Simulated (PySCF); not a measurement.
**NMR problem set**

[PySCF 2.14: GFN2-xTB geometry; GIAO PBE0/pcSseg-1 shieldings; one computed conformer; rapidly exchanging positions averaged; no relativistic terms; isolated molecule]

Shifts are taken against calculated references (same method and geometry level): ¹H (31.72 ppm) and ¹³C (186.93 ppm) against TMS. Splittings of carbon signals by F and P are missing where no couplings were computed. Where no couplings were computed, multiplicities follow the n + 1 count of equivalent neighbours, and m marks all less simple cases (inequivalent or close neighbours, rings, F or P nearby). Shifts are as computed. Against solution values, carbons near 30 ppm lie about +3 ppm off and those near 130 ppm about +5 ppm. Of 1309 compounds with measured shifts, 239 miss one by over three times the rms of a fit or turn the order of signals round; such compounds aren't used in these exercises.

Question: C$_{7}$H$_{12}$Si. ¹H NMR (600 MHz, computed): δ 6.76 (m, 1H), 5.24 (m, 1H), 5.23 (m, 1H), 4.95 (m, 1H), 4.59 (m, 1H), 2.96 (m, 1H), 2.55 (m, 1H), 2.06 (s, 3H), 1.54 (m, 1H), 1.32 (m, 1H). ¹³C{¹H} NMR (computed): δ 158.0 (C), 152.6 (CH), 117.5 (CH2), 109.9 (CH2), 34.3 (C), 28.8 (CH3), 15.1 (CH2). Identify the compound.

Answer: `InChI=1S/C7H12Si/c1-4-7(5-8-7)6(2)3/h4H,1-2,5,8H2,3H3/t7-/m1/s1`. Rings plus π bonds: 3 (1 ring in the answer). 7 carbon signals for 7 carbons: no two carbons are equivalent. Carbon types of the structure: 2 × C, 1 × CH, 3 × CH2, 1 × CH3, leaving 2 H on heteroatoms. δC 158.0: fully substituted alkene carbon; the olefinic region. δC 152.6: alkene CH; as expected for a trigonal carbon in a double bond. δC 117.5, 109.9: terminal =CH2 carbon; as expected for a trigonal carbon in a double bond. δH 1.54, 1.32: hydrogen on a three-membered-ring carbon; cyclopropane-type protons are shielded by the ring.

The shifts were computed for this structure.

Question: C$_{4}$H$_{13}$FSi$_{4}$. ¹H NMR (300 MHz, computed): δ 7.12 (m, 1H), 6.71 (m, 1H), 5.92 (m, 2H), 5.76 (m, 1H), 5.75 (m, 1H), 5.65 (m, 1H), 3.79 (s, 6H). ¹³C{¹H} NMR (computed): δ 157.8 (CH), 145.2 (CH), 129.5 (CH2), 127.3 (CH). Give a structure.

Answer: `C=C/C=C\[Si]([SiH3])([SiH3])[SiH2]F`. The formula gives 2 degrees of unsaturation (no ring in the answer). 4 carbon signals for 4 carbons: no two carbons are equivalent. Carbon types of the structure: 3 × CH, 1 × CH2, leaving 8 H on heteroatoms. δC 157.8, 145.2, 127.3: alkene CH; the olefinic region. δC 129.5: terminal =CH2 carbon; as expected for a trigonal carbon in a double bond. δH 7.12, 6.71, 5.75: hydrogen on an alkene CH; a vinylic proton, deshielded by the sp2 carbon and the C=C anisotropy. δH 5.76, 5.65: hydrogen on a terminal =CH2 carbon; a vinylic proton, deshielded by the sp2 carbon and the C=C anisotropy.

The data come from this structure; uniqueness wasn't tested.

Of two timed runs behind this (PBE0/pcSseg-1 NMR shielding; inputs of 20 to 22 atoms), the shorter took 74 s of wall time and the longer 1.9 min, on one thread of Arm Neoverse N1 or Arm Neoverse V2. The hosts were shared with other jobs.
